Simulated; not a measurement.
The rutherfordium ion Rf12+, configuration [Rn] 5f6. Method: scalar-relativistic Kohn-Sham, r2SCAN, spin-polarised, spherical densities, finite nucleus; open shells are filled with parallel spins first (spin-orbit coupling, left out, can overturn this in heavy ions); meta-GGA in the generalised Kohn-Sham scheme; Fermi nuclear charge, rms radius 5.95 fm (estimated from 0.836 A^(1/3) + 0.57 fm); computed with a radial shooting solver on a logarithmic mesh with Libxc functionals.

Normalised radial functions P(r) = r R(r), r in bohr:

r	6s up	5f down
0.0008493	0.1126	0.0000
0.0009808	0.1215	0.0000
0.001124	0.1302	0.0000
0.001298	0.1395	0.0000
0.001499	0.1489	0.0000
0.001731	0.1580	0.0000
0.001983	0.1662	0.0000
0.00229	0.1741	0.0000
0.002645	0.1807	0.0000
0.003055	0.1856	0.0000
0.0035	0.1880	0.0000
0.004042	0.1876	0.0000
0.004668	0.1833	0.0000
0.00539	0.1742	0.0000
0.006176	0.1605	0.0001
0.007132	0.1396	0.0001
0.008237	0.1115	0.0002
0.009513	0.0757	0.0003
0.0109	0.0348	0.0005
0.01259	-0.0153	0.0009
0.01454	-0.0707	0.0014
0.01679	-0.1284	0.0023
0.01923	-0.1811	0.0037
0.02221	-0.2292	0.0061
0.02565	-0.2622	0.0097
0.02963	-0.2721	0.0155
0.03394	-0.2532	0.0238
0.0392	-0.1983	0.0368
0.04527	-0.1067	0.0562
0.05228	0.0153	0.0840
0.0599	0.1445	0.1205
0.06917	0.2724	0.1723
0.07989	0.3600	0.2397
0.09226	0.3752	0.3229
0.1057	0.3031	0.4137
0.1221	0.1344	0.5161
0.141	-0.0993	0.6131
0.1628	-0.3363	0.6871
0.1865	-0.4898	0.7162
0.2154	-0.5063	0.6822
0.2488	-0.3377	0.5633
0.2873	-0.0142	0.3520
0.3292	0.3441	0.0762
0.3802	0.6444	-0.2696
0.4391	0.7338	-0.6272
0.5071	0.5471	-0.9413
0.5809	0.1480	-1.1524
0.6709	-0.3890	-1.2549
0.7748	-0.8770	-1.2281
0.8948	-1.1751	-1.0933
1.025	-1.2281	-0.9013
1.184	-1.0720	-0.6719
1.367	-0.7910	-0.4528
1.579	-0.4942	-0.2719
1.809	-0.2695	-0.1489
2.089	-0.1174	-0.0678
2.413	-0.0412	-0.0258
2.787	-0.0113	-0.0080
3.193	-0.0026	-0.0021
3.687	-0.0004	-0.0004

6s up: eigenvalue -283.18 eV, 5 radial nodes at r = 0.0121, 0.0514, 0.133, 0.289, 0.605 bohr, <r> = 1.02 bohr, 90 % of the charge inside 1.43 bohr. 5f down (empty): eigenvalue -232.43 eV, 1 radial node at r = 0.340 bohr, <r> = 0.793 bohr, 90 % of the charge inside 1.18 bohr.

The calculation behind this needed 0.25 s on one thread (processor not recorded).
